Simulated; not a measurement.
Values are calculated unless marked as measured or tabulated.
Problem. The table gives one normalised radial function P(r) = r R(r) of Bk3+ in [Xe] 4f14 5d10 5f8 6p6 6f2 (r in bohr). Code: a radial shooting solver on a logarithmic mesh with Libxc functionals. Model: scalar-relativistic Kohn-Sham, SCAN, spin-polarised, spherical densities, finite nucleus; open shells are filled with parallel spins first (spin-orbit coupling, left out, can overturn this in heavy ions); meta-GGA in the generalised Kohn-Sham scheme; Fermi nuclear charge, rms radius 5.82 fm (estimated from 0.836 A^(1/3) + 0.57 fm).

r,P
0.0008391,0.0000
0.001156,0.0000
0.001591,0.0000
0.002209,0.0000
0.003042,0.0000
0.004189,0.0000
0.005769,0.0000
0.007945,0.0001
0.01094,0.0003
0.01507,0.0008
0.02075,0.0025
0.02881,0.0075
0.03967,0.0207
0.05463,0.0528
0.07523,0.1215
0.1036,0.2437
0.1427,0.4071
0.1965,0.5297
0.2706,0.4568
0.3756,0.0696
0.5173,-0.5011
0.7123,-0.9381
0.981,-1.0065
1.351,-0.7685
1.86,-0.4348
2.562,-0.1713
3.528,-0.0422
4.898,-0.0051
6.745,-0.0003
9.289,0.0000
12.79,0.0000

Which n and l does it have? It may be an empty orbital.

Solution. n = 5, l = 3: the number of nodes gives n - l - 1 = 1, the rise at small r (about r^(l+1), flatter next to the nucleus through relativity) gives l, and the extent must fit the shell. The curve is that of 5f down; the table hardly tells the two spins apart. 5f down: eigenvalue -44.725 eV, 1 radial node at r = 0.392 bohr, <r> = 1.11 bohr, 90 % of the charge inside 1.73 bohr.

Time and hardware: the calculation behind this took 0.22 s of wall time on one thread (processor not recorded).
